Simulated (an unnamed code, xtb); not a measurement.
**Two isomers of C6H2N2**

We compare X, `C=C(C#N)C#CC#N`, a singlet, with Y, `N#CC#C/C=C\C#N`, a singlet. Both are isolated molecules in the gas phase, relaxed with B3LYP/def2-SVP.

Q: Estimate E(Y) − E(X) at the level CCSD(T)/def2-SVP + ΔMP2/def2-TZVPP.

A: Calculated at CCSD(T)/def2-SVP + ΔMP2/def2-TZVPP: E(Y) − E(X) = −2.6 kcal/mol, so structure Y lies lower.

How the difference moves with the method:

```csv
level,geometry,E(Y) − E(X) (kcal/mol),departure from the last row (kcal/mol),"job, with rough time for the two"
GFN2-xTB,GFN2-xTB,−3.1,−0.5,optimisation
HF/STO-3G,GFN2-xTB,−1.6,+1.1,"single point, 0.71 s"
r2SCAN-D4/def2-SVP,GFN2-xTB,−5.1,−2.5,"single point, 4.5 s"
B3LYP/def2-SVP,B3LYP/def2-SVP,−4.3,−1.7,"optimisation, 44 s"
HF/def2-SVP,B3LYP/def2-SVP,−1.7,+0.9,part of the CCSD(T) run
MP2/def2-SVP,B3LYP/def2-SVP,−2.9,−0.3,part of the CCSD(T) run
CCSD(T)/def2-SVP,B3LYP/def2-SVP,−2.0,+0.7,single point
CCSD(T)/def2-SVP + ΔMP2/def2-TZVPP,B3LYP/def2-SVP,−2.6,,"single point, 66 s"
```

As drawn, both hold the same kinds of bond in the same numbers.

None of the levels shown reverses the order. The largest departure from CCSD(T)/def2-SVP + ΔMP2/def2-TZVPP is that of r2SCAN-D4/def2-SVP, 2.5 kcal/mol. The last row adds to CCSD(T) the change of the MP2 difference between the two basis sets, here −0.7 kcal/mol.

With thermal terms from frequencies at re-optimised GFN2-xTB minima (ideal gas, soft modes damped towards free rotors, one conformer each, 298.15 K, 1 atm): the zero-point term adds +0.1 kcal/mol; ΔH is −2.6 and ΔG −2.5 kcal/mol.

The correlated steps freeze 8 core orbitals. Programs: unnamed code, xtb 6.7.1; the last row on 2 threads of Intel(R) Xeon(R) Processor @ 2.70GHz on a shared host.
